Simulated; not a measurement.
Results of a calculation; reference values are marked as such.
Neutral curium inside a hard spherical wall (all orbitals vanish at R), configuration held at [Rn] 5f7 6d1 7s2 and not refilled when levels cross. Level of theory: scalar-relativistic Kohn-Sham, PBE, spin-polarised, spherical densities, finite nucleus; open shells are filled with parallel spins first (spin-orbit coupling, left out, can overturn this in heavy ions); Fermi nuclear charge, rms radius 5.8153 fm (a radial shooting solver on a logarithmic mesh with Libxc functionals). Eigenvalues in eV for spin up, with the zero of energy where the potential of the charges vanishes at infinity; a dash marks a level that is unbound or too diffuse for the functional's potential to be trusted. A positive occupied level is held by the wall or, in an anion where self-interaction has pushed it up, behind a barrier. The pressure on the wall is -dE/dV.

| R (bohr) | E (hartree) | kinetic (hartree) | e(6p) | e(5f) | e(7s) | e(6d) | e(7p, empty) | e(7d, empty) | pressure (GPa) |
|---|---|---|---|---|---|---|---|---|---|
| free | -31199.5153 | 37333.010 | -27.002 | -8.198 | -4.792 | -2.458 | -1.228 | - | 0 |
| 20 | -31199.5153 | 37333.010 | -27.002 | -8.198 | -4.792 | -2.458 | -1.227 | 0.671 | < 0.0001 |
| 15 | -31199.5153 | 37333.010 | -26.999 | -8.195 | -4.790 | -2.456 | -1.214 | 1.118 | 0.000135 |
| 10 | -31199.5133 | 37333.030 | -26.865 | -8.059 | -4.690 | -2.337 | -0.897 | 3.046 | 0.0470 |
| 8 | -31199.5006 | 37333.121 | -26.402 | -7.589 | -4.300 | -1.920 | -0.031 | 5.794 | 0.531 |
| 2.5 | -31189.0058 | 37375.519 | 11.265 | 31.212 | 90.759 | 51.167 | 128.15 | 178.99 | 7560 |
| 2 | -31169.6826 | 37444.500 | 58.913 | 68.108 | 211.72 | 117.12 | 270.22 | 342.27 | 39600 |
| 1.5 | -31093.5351 | 37695.733 | 224.78 | 166.95 | 568.64 | 322.84 | 669.20 | 774.08 | 314000 |

Cost: 8 timed runs behind this needed 0.33 to 0.41 s of wall time each (median 0.38 s), on one thread (processor not recorded).
